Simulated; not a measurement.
`[CH3][Ge]([CH3])([CH3])[Ge]([CH3])([CH3])[Ge]([CH3])([CH3])[CH3]` with charge -1. Charge -1, multiplicity 2. Geometry r2SCAN-D4/def2-SVP, that of the neutral singlet; atoms count from 1.

```xyz
35

C    -1.834   -2.038   -0.855
Ge   -1.610   -0.118   -1.223
C    -2.982    0.866   -0.216
C    -1.920    0.178   -3.143
Ge    0.611    0.620   -0.569
C     1.931    0.039   -1.918
C     0.663    2.593   -0.500
Ge    1.203   -0.295    1.603
C    -0.308   -0.135    2.853
C     2.743    0.654    2.377
C     1.668   -2.198    1.439
H    -2.830   -2.377   -1.186
H    -1.742   -2.244    0.223
H    -1.075   -2.635   -1.385
H    -2.858    0.718    0.868
H    -2.923    1.946   -0.423
H    -3.988    0.516   -0.499
H    -1.829    1.246   -3.399
H    -1.194   -0.384   -3.751
H    -2.933   -0.156   -3.421
H     1.945   -1.057   -2.012
H     1.687    0.468   -2.903
H     2.943    0.374   -1.638
H    -0.049    2.981    0.244
H     0.405    3.021   -1.481
H     1.672    2.939   -0.226
H    -1.175   -0.713    2.497
H    -0.024   -0.519    3.846
H    -0.619    0.915    2.967
H     3.625    0.575    1.723
H     3.001    0.223    3.358
H     2.516    1.722    2.519
H     0.827   -2.776    1.024
H     1.918   -2.616    2.428
H     2.538   -2.335    0.778
```

The highest occupied level of the charge -1 doublet lies above zero (up to 3.26 eV). By energy differences it is unbound by 2.04 eV (vertical, against the charge 0 singlet, at PBE0-D4/def2-SVP) and held by the finite basis.

(1) Estimate the Mulliken populations of the heavy atoms from the PBE0/def2-SVP orbitals of the program.

(2) Where does the spin sit?

(3) And the Mayer bond orders between heavy atoms (over 0.3)?

Results:

(1) 
| atom | charge (e) | spin (α − β) |
| --- | --- | --- |
| C1 | -0.29 | -0.01 |
| Ge2 | 0.20 | 0.15 |
| C3 | -0.26 | -0.03 |
| C4 | -0.14 | -0.09 |
| Ge5 | 0.15 | 0.17 |
| C6 | -0.15 | -0.10 |
| C7 | -0.15 | -0.10 |
| Ge8 | 0.20 | 0.15 |
| C9 | -0.29 | -0.01 |
| C10 | -0.14 | -0.09 |
| C11 | -0.26 | -0.03 |
Mulliken values depend strongly on the basis.

(2) Summed by element: C -0.46, Ge 0.47, H 0.98, of 1 unpaired in all. Largest on single atoms: Ge5 0.17, Ge2 0.15, Ge8 0.15.

(3) C1–Ge2 0.97 (1.97 Å); Ge2–C3 0.97 (1.97 Å); Ge2–C4 0.89 (1.97 Å); Ge2–Ge5 0.96 (2.43 Å); Ge5–C6 0.95 (1.97 Å); Ge5–C7 0.95 (1.97 Å); Ge5–Ge8 0.96 (2.43 Å); Ge8–C9 0.97 (1.97 Å); Ge8–C10 0.89 (1.97 Å); Ge8–C11 0.97 (1.97 Å).
